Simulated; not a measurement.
All-electron atom: Hs IV in [Rn] 5f14 6d4 7s1. Calculated with a radial shooting solver on a logarithmic mesh with Libxc functionals: Dirac Kohn-Sham, LDA (Slater exchange, Perdew-Wang correlation), spin-unpolarised, spherical densities, point nucleus; open shells are shared between the two j in proportion to 2j + 1.

Spin-orbit splittings of the eigenvalues, e(l+1/2) - e(l-1/2), with zeta = 2 splitting/(2l+1) and mean radii in bohr:

shell,occ.,splitting (eV),zeta (eV),<r> j=l-1/2,<r> j=l+1/2
2p,6,8857,5905,0.03383,0.04656
3p,6,2125,1416,0.1056,0.1283
3d,10,378.0,151.2,0.1095,0.1158
4p,6,596.5,397.7,0.2404,0.2825
4d,10,99.51,39.80,0.2743,0.2857
4f,14,28.82,8.234,0.2656,0.2709
5p,6,166.3,110.8,0.4973,0.5825
5d,10,23.85,9.540,0.6225,0.6492
5f,14,4.511,1.289,0.7919,0.8122
6p,6,31.29,20.86,1.106,1.344
6d,4,2.520,1.008,1.754,1.852

Time and hardware: the run behind this took 0.31 s of wall time on one thread (processor not recorded).
